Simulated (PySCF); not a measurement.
Species: C6H4ClN.
SMILES with atom numbers: `[CH:1]#[C:2][c:3]1[cH:4][nH:5][cH:6][c:7]1[Cl:8]` (hydrogens: H9 on C1; H10 on C4; H11 on N5; H12 on C6)

Structure used (PBE0-D3(BJ)/def2-SVP), in Å, numbered top down from 1:
```
atom  x, y, z in Å
C1     2.879   -0.505   -0.500
C2     1.670   -0.436   -0.420
C3     0.260   -0.340   -0.316
C4    -0.683   -1.205   -0.856
N5    -1.918   -0.749   -0.520
C6    -1.825    0.394    0.227
C7    -0.485    0.673    0.371
Cl8    0.183    2.000    1.220
H9     3.949   -0.566   -0.570
H10   -0.537   -2.103   -1.450
H11   -2.786   -1.192   -0.786
H12   -2.697    0.923    0.599
```

Computed with PySCF at B3LYP/def2-SVPD, non-relativistic, on one gas-phase PBE0-D3(BJ)/def2-SVP geometry that isn't relaxed in the solvent. The solvent is an IEF-PCM continuum (Bondi radii, 1.10 Å for H, scaled by 1.2). The model holds no explicit solvent molecules, cavitation or dispersion.

Gas phase at B3LYP/def2-SVPD: HOMO -6.28 eV, LUMO -0.40 eV, dipole 3.84 D.

**Question.** What does the continuum do to the energy, the frontier levels and the dipole at B3LYP/def2-SVPD in chloroform and methanol?

**Answer.** 
| solvent | ε | E(solvent) − E(gas) (kcal/mol) | polarisation term (kcal/mol) | distortion of the solute (kcal/mol) | HOMO (eV) | LUMO (eV) | dipole (D) |
| --- | --- | --- | --- | --- | --- | --- | --- |
| chloroform | 4.711 | -5.87 | -6.90 | 1.03 | -6.27 | -0.39 | 4.99 |
| methanol | 32.61 | -8.26 | -10.35 | 2.09 | -6.28 | -0.41 | 5.48 |

Polarisation term: ½ Σ q·V over the induced surface charges. Distortion: the rise of the solute's own energy as its density leaves the gas-phase optimum. The atom shares or the degeneracy of the LUMO differ from the gas phase in methanol, so that column needn't follow one orbital. From chloroform to methanol the lowering changes by a factor 1.41, Onsager's factor (ε − 1)/(2ε + 1) by 1.34 and ε itself by 6.9.

**Question.** Which radius a makes the point-dipole formula ΔE = −[(ε − 1)/(2ε + 1)]·μ²/a³ give the value in methanol, with the gas-phase dipole?

**Answer.** μ = 1.511 au and |ΔE| = 0.01317 Eh give a = 2.31 Å; the farthest nucleus lies 4.14 Å from the centroid of the nuclei, so such a sphere wouldn't even hold the nuclei. The formula assumes a rigid point dipole at the centre of a sphere.

**Question.** Give the dipole vector in the frame of the coordinates (D, pointing from negative to positive charge), gas and methanol.

**Answer.** Gas (-3.03, -2.01, -1.23), solvent (-4.42, -2.76, -1.69). Its length changes by +43 % and its direction by 2°.

**Question.** How does the static polarisability (B3LYP/def2-SVPD, frozen core, with the continuum's full static response) change?

**Answer.** 
```json
{"medium": "gas", "isotropic (au)": "91.7", "principal values (au)": "54.0, 96.0, 125.1", "⟨r²⟩ of the electrons (bohr²)": "1098.1"}
{"medium": "chloroform", "isotropic (au)": "115.9", "principal values (au)": "67.4, 120.3, 160.0", "⟨r²⟩ of the electrons (bohr²)": "1096.4"}
{"medium": "methanol", "isotropic (au)": "127.0", "principal values (au)": "75.6, 130.8, 174.6", "⟨r²⟩ of the electrons (bohr²)": "1095.6"}
```

The isotropic value in methanol is 1.38 times the gas-phase one; no cavity-field correction is applied. ⟨r²⟩ is taken about the centre of nuclear charge.

Timing: 3 timed runs behind this (TDDFT B3LYP/def2-SVPD; inputs of 12 atoms) needed 60 to 71 s of wall time each, on one thread (processor not recorded).
